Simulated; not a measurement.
Reactions of `CN[SiH2]N`.

Program: an electronic-structure code. Geometries: PBE0-D4/def2-TZVP. ΔE: electronic, gas phase. CCSD(T)/CBS is the MP2 limit (def2-TZVPP, def2-QZVPP) plus CCSD(T) − MP2 in def2-TZVPP, frozen cores. This one scheme is used for every species, atoms too. Functionals use def2-TZVPP. B3LYP here is the variant with VWN-RPA as its local correlation; programs differ in this. Open shells (•) are unrestricted, without spin–orbit coupling. Spin–orbit coupling would lower the free atoms: a little for C, Si. One conformer a species, not always the lowest.

```json
{"reaction": "`CN[SiH2]N` → C• + 8 H• + 2 N• + Si•", "B3LYP-D4 (kJ/mol)": "4212", "PBE-D4 (kJ/mol)": "4237", "CCSD(T)/CBS(def2) (kJ/mol)": "4196"}
{"reaction": "`CN[SiH2]N` + `BN[SiH3]` → `BN[SiH2]NC` + `N[SiH3]`", "B3LYP-D4 (kJ/mol)": "-1", "PBE-D4 (kJ/mol)": "-1", "CCSD(T)/CBS(def2) (kJ/mol)": "0"}
{"reaction": "`CN[SiH2]N` → `CNN` + `[SiH2]`", "B3LYP-D4 (kJ/mol)": "493", "PBE-D4 (kJ/mol)": "485", "CCSD(T)/CBS(def2) (kJ/mol)": "506"}
{"reaction": "`CN[SiH2]N` + `C=N[SiH2]N` → `C=N[SiH2]NC` + `N[SiH2]N`", "B3LYP-D4 (kJ/mol)": "-2", "PBE-D4 (kJ/mol)": "-2", "CCSD(T)/CBS(def2) (kJ/mol)": "-2"}
{"reaction": "`CN[SiH2]N` + `CNC1C[SiH2]1` → `CN[SiH2]NC` + `NC1C[SiH2]1`", "B3LYP-D4 (kJ/mol)": "12", "PBE-D4 (kJ/mol)": "12", "CCSD(T)/CBS(def2) (kJ/mol)": "15"}
{"reaction": "`CN[SiH2]N` → `C[NH]`• + `N[SiH2]`•", "B3LYP-D4 (kJ/mol)": "412", "PBE-D4 (kJ/mol)": "409", "CCSD(T)/CBS(def2) (kJ/mol)": "443"}
{"reaction": "`CN[SiH2]N` + `O[SiH](F)F` → `C[Si](O)(F)F` + `N[SiH2]N`", "B3LYP-D4 (kJ/mol)": "-95", "PBE-D4 (kJ/mol)": "-97", "CCSD(T)/CBS(def2) (kJ/mol)": "-99"}
{"reaction": "`CN[SiH2]N` → CH₃NH₂ + `N[SiH]`", "B3LYP-D4 (kJ/mol)": "211", "PBE-D4 (kJ/mol)": "205", "CCSD(T)/CBS(def2) (kJ/mol)": "219"}
{"reaction": "`CN[SiH2]N` + `[AlH2][SH]` → `N[SiH2][S][AlH2]` + CH₃NH₂", "B3LYP-D4 (kJ/mol)": "-9", "PBE-D4 (kJ/mol)": "-19", "CCSD(T)/CBS(def2) (kJ/mol)": "-12"}
{"reaction": "`CN[SiH2]N` + H–F → `CN[SiH2]F` + NH₃", "B3LYP-D4 (kJ/mol)": "-99", "PBE-D4 (kJ/mol)": "-93", "CCSD(T)/CBS(def2) (kJ/mol)": "-95"}
```

Largest T1 diagnostic: 0.015, for `N[SiH2]`•.

Wall times of runs on species here (2 to 15 atoms): PBE-D4/def2-TZVPP single point (23 runs), 0.2 to 4.1 s each; B3LYP-D4/def2-TZVPP single point (23 runs), 0.25 to 8.5 s each; PBE0-D4/def2-TZVP relaxation (23 runs), 0.76 s to 3.4 min each; PBE0-D4/def2-TZVP vibrational analysis (20 runs), 0.9 s to 3.7 min each. They ran on 2 to 4 threads of various AMD EPYC, Arm Neoverse and Intel Xeon processors (where recorded). Some hosts were shared with other jobs. The program was a development build.
